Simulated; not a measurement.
Reactions of C2H6BBrS (`CSB(C)Br`).

Calculated with an electronic-structure code (gas phase, PBE0-D4/def2-TZVP geometries, no zero-point term in ΔE). CCSD(T)/CBS adds triple-zeta CCSD(T) − MP2 to the extrapolated MP2 energy (def2 sets, frozen cores). This one scheme is used for every species, atoms too. DFT in def2-TZVPP. Open shells (•) are unrestricted, without spin–orbit coupling. Spin–orbit coupling would lower the free atoms: a little for B, C, S; clearly for Br. Bonds to Br are less sure, by a few kJ/mol each and by 10 to 20 or more in all where they break to atoms, as the def2 sets lack core-valence functions. Scalar relativity is left out up to krypton. One conformer a species, not always the lowest.

| reaction | ωB97X-V (kJ/mol) | r2SCAN-D4 (kJ/mol) | ωB97M-V (kJ/mol) | HF/CBS(def2) (kJ/mol) | CCSD(T)/CBS(def2) (kJ/mol) |
| --- | --- | --- | --- | --- | --- |
| `CSB(C)Br` + NH₃ → `CSB(C)N` + HBr | -20 | -16 | -20 | -28 | -13 |
| `CSB(C)Br` + `C=C(O)S` → `C=C(S)OC` + `CB(S)Br` | 35 | 39 | 38 | 27 | 41 |
| `CSB(C)Br` → B• + Br• + 2 C• + 6 H• + S• | 4089 | 4119 | 4097 | 3081 | 4080 |
| `CSB(C)Br` + H₂O → `CB(O)Br` + CH₃SH | -55 | -50 | -56 | -80 | -44 |

Largest T1 diagnostic: 0.014, for B•.

Wall-clock times of runs on species here: CCSD(T)/def2-TZVPP single point (10 runs), 0.3 s to 4 min each. They ran on 2 to 4 threads of various AMD EPYC, Arm Neoverse and Intel Xeon processors (where recorded), plus one NVIDIA H100 GPU for one of the runs. Some shared hosts and GPUs; development build.
